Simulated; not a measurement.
Mc I, configuration [Rn] 5f14 6d10 7s2 7p3 (a chosen configuration; the ground configuration is not known).

Calculated with a radial shooting solver on a logarithmic mesh with Libxc functionals: scalar-relativistic Kohn-Sham, XLYP, spin-polarised, spherical densities, finite nucleus; open shells are filled with parallel spins first (spin-orbit coupling, left out, can overturn this in heavy ions); Fermi nuclear charge, rms radius 6.1 fm (estimated from 0.836 A^(1/3) + 0.57 fm).

Energy parts (eV):
total: -1372282.35
kinetic: 1862352.02
electron-nucleus: -3698081.94
Hartree: 483104.96
exchange-correlation: -19657.39

Orbitals (lengths in bohr, moments of r in powers of bohr; <r^-3> diverges for s and p1/2):
orbital  occ.  eigenvalue (eV)   <1/r>  <r^-3>       <r>
1s up       1        -206878.4   201.3       -  0.009299
1s down     1        -206878.3   201.3       -  0.009299
2s up       1        -42699.86   47.48       -   0.03910
2s down     1        -42699.85   47.48       -   0.03910
2p up       3        -31422.73   32.57  132400   0.04012
2p down     3        -31422.71   32.57  132400   0.04012
3s up       1        -11524.69   16.76       -    0.1025
3s down     1        -11524.67   16.76       -    0.1025
3p up       3        -8528.435   12.76   35280    0.1131
3p down     3        -8528.423   12.76   35280    0.1131
3d up       5        -6812.050   11.41    2964    0.1048
3d down     5        -6812.039   11.41    2964    0.1048
4s up       1        -3341.201   7.305       -    0.2185
4s down     1        -3341.184   7.305       -    0.2185
4p up       3        -2373.153   5.822   10360    0.2478
4p down     3        -2373.135   5.822   10360    0.2478
4d up       5        -1721.106   5.189   824.2    0.2562
4d down     5        -1721.088   5.189   824.2    0.2562
4f up       7        -1129.700   4.818   193.5    0.2425
4f down     7        -1129.683   4.818   193.5    0.2425
5s up       1        -893.8703   3.471       -    0.4292
5s down     1        -893.8371   3.471       -    0.4292
5p up       3        -569.3397   2.797    3025    0.5004
5p down     3        -569.3097   2.797    3025    0.5004
5d up       5        -329.2932   2.394   214.6    0.5623
5d down     5        -329.2556   2.394   214.6    0.5623
6s up       1        -176.1270   1.605       -    0.8614
6s down     1        -176.0404   1.605       -    0.8615
5f up       7        -111.4830   1.973   38.18    0.6558
5f down     7        -111.4308   1.973   38.19    0.6557
6p up       3         -85.5093   1.229   650.9     1.077
6p down     3         -85.4325   1.230   651.0     1.076
6d up       5         -21.4577  0.8777   29.49     1.477
6d down     5         -21.1686  0.8843   29.97     1.464
7s up       1         -18.5238  0.6210       -     2.069
7s down     1         -17.6818  0.6290       -     2.049
7p up       3          -4.5422  0.3846   51.95     3.258
7p down     0          -3.4604  0.3769   50.02     3.345

The highest occupied level is 7p up at -4.542 eV. Summed over all electrons, <r^2> = 95.44 bohr^2, which gives a Langevin (diamagnetic) susceptibility term of -75.6 x 10^-6 cm^3/mol.

The run behind this needed 0.38 s of wall time on one thread (processor not recorded).
